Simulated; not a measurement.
Reactions of AlH6NSSi (`N[SiH2][S][AlH2]`).

Gas-phase electronic energies from the program, PBE0-D4/def2-TZVP geometries. CBS: MP2 limit from def2 TZ/QZ plus the TZ coupled-cluster correction, frozen cores. This one scheme is used for every species. def2 core potentials past Kr. For Ge, I, Mg, Sb outer-core shells are correlated without core-valence functions, which leaves a few kJ/mol of doubt a bond. Scalar relativity is left out up to krypton. One conformer a species, not always the lowest. Close contacts that the SMILES don't draw, and that count in the energies: H···Al 1.95 Å in `CB[NH][AlH2]`; H···Al 1.96 Å in `C[SiH]([SiH3])[S][AlH2]`.

| reaction | CCSD/CBS(def2) (kcal/mol) | CCSD(T)/CBS(def2) (kcal/mol) |
| --- | --- | --- |
| `N[SiH2][S][AlH2]` + `CBN` → `CB[NH][AlH2]` + `N[SiH2]S` | 13.0 | 12.9 |
| `N[SiH2][S][AlH2]` + HI → `[AlH2][I]` + `N[SiH2]S` | -7.5 | -6.8 |
| `N[SiH2][S][AlH2]` + `N#[C][GeH3]` → `N#[C][AlH2]` + `N[SiH2][S][GeH3]` | 7.3 | 7.5 |
| `N[SiH2][S][AlH2]` + `[NH2][GeH2][NH2]` → `N[SiH2][NH][GeH2][NH2]` + `[AlH2][SH]` | -1.1 | -0.6 |
| `N[SiH2][S][AlH2]` + `[CH3][GeH3]` → `N[SiH2][CH2][GeH3]` + `[AlH2][SH]` | 16.0 | 16.3 |
| `N[SiH2][S][AlH2]` + `C[SiH]([SiH3])[SbH2]` → `N[SiH2][SbH2]` + `C[SiH]([SiH3])[S][AlH2]` | 4.6 | 4.2 |
| `N[SiH2][S][AlH2]` + `[MgH][O][SiH3]` → `[AlH2][S][SiH3]` + `[NH2][Mg][O][SiH3]` | 0.1 | 0.3 |
| `N[SiH2][S][AlH2]` + `[F][Al]([Cl])[Cl]` → `F[SiH2][S][AlH2]` + `[NH2][Al]([Cl])[Cl]` | -0.8 | -0.5 |
| `N[SiH2][S][AlH2]` + `C=CS` → `C=CS[SiH2]N` + `[AlH2][SH]` | 1.3 | 1.2 |
| `N[SiH2][S][AlH2]` + `CC` → `C[SiH2]N` + `C[S][AlH2]` | 21.9 | 21.9 |

Largest T1 diagnostic: 0.013, for `N#[C][AlH2]`.

Wall-clock times of runs on species here (2 to 14 atoms): PBE0-D4/def2-TZVP relaxation (28 runs), 2 s to 3.9 min each on 2 to 4 threads, plus one NVIDIA H100 GPU for one of the runs; PBE0-D4/def2-TZVP vibrational analysis (24 runs), 3.6 s to 6.4 min each on 2 to 4 threads. They ran on various AMD EPYC, Arm Neoverse and Intel Xeon processors (where recorded). Some hosts and some GPUs were shared with other jobs. The program was a development build.
